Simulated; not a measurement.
The numbers below are computed, except where a source is named.
Md II, 100 electrons, occupied as [Rn] 5f13 7s0.5 6f0.5 (fractional occupations, a model configuration). Code: a radial shooting solver on a logarithmic mesh with Libxc functionals. Model: scalar-relativistic Kohn-Sham, BLYP, spin-polarised, spherical densities, point nucleus; open shells are filled with parallel spins first (spin-orbit coupling, left out, can overturn this in heavy ions).

Normalised radial functions P(r) = r R(r), r in bohr:

```
   r/bohr * 5f down, o 7s down (the largest magnitude, 1.04, reaches the edge; | marks zero, & curves that meet)
0.0004963                             *o
0.0007057                             *o
 0.001003                             *o
 0.001427                             *o
 0.002029                             *o
 0.002885                             *o
 0.004102                             *o
 0.005833                             *o
 0.008294                             *o
  0.01179                             &
  0.01677                            o*
  0.02384                           o *
   0.0339                           o *
  0.04821                            o|*
  0.06854                             | o*
  0.09746                             |  o   *
   0.1386                             o          *
   0.1971                          o  |             *
   0.2802                            o|         *
   0.3984                         *   |   o
   0.5665        *                    |  o
   0.8055  *                    o     |
    1.145       *              o      |
    1.629               *             |   o
    2.316                      *      |             o
    3.293                           * |               o
    4.682                            *|         o
    6.657                             *  o
    9.466                             &
    13.46                             &
    19.14                             &
    27.21                             &
```

5f down: eigenvalue -14.219 eV, 1 radial node at r = 0.363 bohr, <r> = 1.09 bohr, 90 % of the charge inside 1.76 bohr. 7s down (empty): eigenvalue -11.334 eV, 6 radial nodes at r = 0.0128, 0.0540, 0.139, 0.303, 0.632, 1.47 bohr, <r> = 3.33 bohr, 90 % of the charge inside 4.81 bohr.

Timing: the calculation behind this took 0.65 s (wall time) on one thread (processor not recorded).
